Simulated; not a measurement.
Charge is removed step by step from the 2p level of Mg2+, starting from [Ne]. Calculated with a radial shooting solver on a logarithmic mesh with Libxc functionals: scalar-relativistic Kohn-Sham, SCAN, spin-unpolarised, spherical densities, finite nucleus; meta-GGA in the generalised Kohn-Sham scheme; Fermi nuclear charge, rms radius 3.057 fm. At the starting occupation the eigenvalue is -68.054 eV. Estimate the energy to remove one whole electron from this level, the eigenvalue at the end, and how far E(n) bends from a straight line.

Answer. Delta-SCF 82.513 eV; final eigenvalue -97.499 eV; the deviation from the straight line is -3.681 eV at 0.5 electron removed, the largest on the grid computed. Slater's transition state (half an electron removed) gives 82.391 eV. Integrating minus the eigenvalue over the occupation (Janak's theorem) gives 82.519 eV. In this scalar-relativistic scheme the density is built from large components alone, so the theorem holds only approximately. The mean slope of the eigenvalue, de/dn, is 29.4 eV per electron. Ionisation energy of Mg2+ in the NIST Atomic Spectra Database: 80.144 eV (measured).

Beside tabulated values, note that spin-unpolarised runs miss the spin-polarisation part of the exchange energy of open shells.

Run times: 11 timed runs behind this needed 0.05 s of wall time each, on one thread (processor not recorded).
